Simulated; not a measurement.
Reaction (redistribution): `CBNCO` + `Cl[SiH2]Br` → `CBCl` + `OCN[SiH2]Br`

Program: an electronic-structure code. Geometries: PBE0-D4/def2-TZVP. ΔE: electronic, gas phase. CCSD(T)/CBS adds triple-zeta CCSD(T) − MP2 to the extrapolated MP2 energy (def2 sets, frozen cores). For Br outer-core shells are correlated without core-valence functions, which leaves a few kJ/mol of doubt a bond. Scalar relativity is left out up to krypton. Each species was taken in one conformer, which may not be the lowest.

```csv
species,HF/def2-TZVPP energy (Eh)
`CBNCO`,-234.52903
`Cl[SiH2]Br`,-3322.13831
`CBCl`,-524.45928
`OCN[SiH2]Br`,-3032.17824
```

(1) Work out ΔE.

Largest T1 diagnostic among the species: 0.012.

Results:

(1) ΔE = (-524.45928) + (-3032.17824) − (-234.52903) − (-3322.13831) = 0.02982 Eh = +0.81 eV. CCSD(T)/CBS gives +0.86 eV.

Wall times of runs on species here: PBE0-D4/def2-TZVP vibrational analysis (2 runs), 38 to 52 s each. They ran on 2 threads (processor not recorded). Development build of the program.
